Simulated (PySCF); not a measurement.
All of these have the formula C7H7NO2. Level of theory: TDDFT CAM-B3LYP/def2-SVPD, vertical, gas phase, core orbitals frozen in the response in PySCF. Geometries: PBE0-D3(BJ)/def2-SVP; one conformer of each isolated species. Triplets are in the Tamm–Dancoff approximation.

A. `c1cccc(n1)C(OC)=O`
B. `CC(=O)Oc1ccncc1`
C. `Cc1cccc([N+](=O)[O-])c1`

Lowest singlet levels (six at most, fewer where fewer were computed) with oscillator strengths:

1. 240 nm (f 0.003); 229 nm (f 0.000); 223 nm (f 0.016); 218 nm (f 0.002); 202 nm (f 0.105); 181 nm (f 0.472); T1 4.22 eV
2. 276 nm (f 0.002); 239 nm (f 0.002); 232 nm (f 0.110); 230 nm (f 0.002); 208 nm (f 0.130); 183 nm (f 0.062); T1 3.93 eV
3. 304 nm (f 0.001); 272 nm (f 0.001); 266 nm (f 0.030); 243 nm (f 0.194); 200 nm (f 0.036); 190 nm (f 0.248); T1 3.41 eV

Question: Match each spectrum to its molecule.

Answer: 1 = B, 2 = A, 3 = C.
- A: S1 at 4.50 eV, HOMO→LUMO (95%); Löwdin shares by element: HOMO nitrogen 47%, carbon 17% or more, oxygen 12% or more (atoms not listed hold the other 24%); LUMO carbon 44% or more, nitrogen 14% (atoms not listed hold the other 43%); HOMO -9.02 and LUMO -0.65 eV.
- B: S1 at 5.17 eV, HOMO→LUMO (84%), HOMO→LUMO+3 (10%); Löwdin shares by element: HOMO nitrogen 59%, carbon 25% or more (atoms not listed hold the other 16%); LUMO carbon 29% or more, nitrogen 15%, oxygen 11% or more (atoms not listed hold the other 44%); HOMO -8.96 and LUMO -0.02 eV.
- C: S1 at 4.07 eV, HOMO-2→LUMO (89%), HOMO-2→LUMO+2 (9%); Löwdin shares by element: HOMO carbon 67% or more (atoms not listed hold the other 33%); LUMO oxygen 38%, nitrogen 24%, carbon 9% or more (atoms not listed hold the other 30%); HOMO -8.99 and LUMO -1.49 eV.

Cost: 3 timed runs behind this (TDDFT CAM-B3LYP/def2-SVPD; inputs of 17 atoms) took 4.9 to 9.9 min of wall time each, on one thread of Arm Neoverse V2 (where recorded). Some hosts were shared with other jobs.
